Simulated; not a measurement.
Lr III, 101 electrons, occupied as [Xe] 4f14 5d10 5f14 6s1.5 6p6 7s1 7p0.5 (fractional occupations, a model configuration). Method: scalar-relativistic Kohn-Sham, PBE, spin-unpolarised, spherical densities, finite nucleus; Fermi nuclear charge, rms radius 5.95 fm (estimated from 0.836 A^(1/3) + 0.57 fm); computed with a radial shooting solver on a logarithmic mesh with Libxc functionals.

Normalised radial functions P(r) = r R(r), r in bohr:

| r | 5p | 6p | 7s |
|---|---|---|---|
| 0.002425 | 0.0356 | 0.0140 | 0.0544 |
| 0.00334 | 0.0575 | 0.0226 | 0.0580 |
| 0.0046 | 0.0916 | 0.0360 | 0.0574 |
| 0.006385 | 0.1443 | 0.0568 | 0.0495 |
| 0.008793 | 0.2172 | 0.0855 | 0.0316 |
| 0.01211 | 0.3107 | 0.1222 | 0.0020 |
| 0.01668 | 0.4101 | 0.1612 | -0.0366 |
| 0.02297 | 0.4746 | 0.1863 | -0.0726 |
| 0.03163 | 0.4307 | 0.1685 | -0.0837 |
| 0.0439 | 0.1886 | 0.0725 | -0.0440 |
| 0.06046 | -0.2340 | -0.0941 | 0.0427 |
| 0.08326 | -0.6108 | -0.2402 | 0.1147 |
| 0.1147 | -0.5162 | -0.1963 | 0.0739 |
| 0.1579 | 0.2123 | 0.0961 | -0.0822 |
| 0.2192 | 0.9015 | 0.3500 | -0.1569 |
| 0.3019 | 0.4666 | 0.1281 | 0.0242 |
| 0.4157 | -0.8484 | -0.3885 | 0.2238 |
| 0.5725 | -1.5567 | -0.4337 | 0.0670 |
| 0.7884 | -1.0911 | 0.2225 | -0.2821 |
| 1.094 | -0.3692 | 0.8772 | -0.2897 |
| 1.507 | -0.0623 | 0.9218 | 0.1380 |
| 2.076 | -0.0045 | 0.5489 | 0.5856 |
| 2.858 | -0.0001 | 0.1946 | 0.6792 |
| 3.936 | 0.0000 | 0.0377 | 0.4351 |
| 5.464 | 0.0000 | 0.0030 | 0.1468 |
| 7.525 | 0.0000 | 0.0001 | 0.0238 |
| 10.36 | 0.0000 | 0.0000 | 0.0014 |

5p: eigenvalue -340.19 eV, 3 radial nodes at r = 0.0512, 0.146, 0.341 bohr, <r> = 0.610 bohr, 90 % of the charge inside 0.866 bohr. 6p: eigenvalue -49.539 eV, 4 radial nodes at r = 0.0510, 0.145, 0.327, 0.721 bohr, <r> = 1.48 bohr, 90 % of the charge inside 2.13 bohr. 7s: eigenvalue -19.703 eV, 6 radial nodes at r = 0.0123, 0.0523, 0.135, 0.293, 0.608, 1.38 bohr, <r> = 2.91 bohr, 90 % of the charge inside 4.16 bohr.

Timing: the run behind this took 0.18 s on one thread of Arm Neoverse V2. The host was shared, so the time is rough.
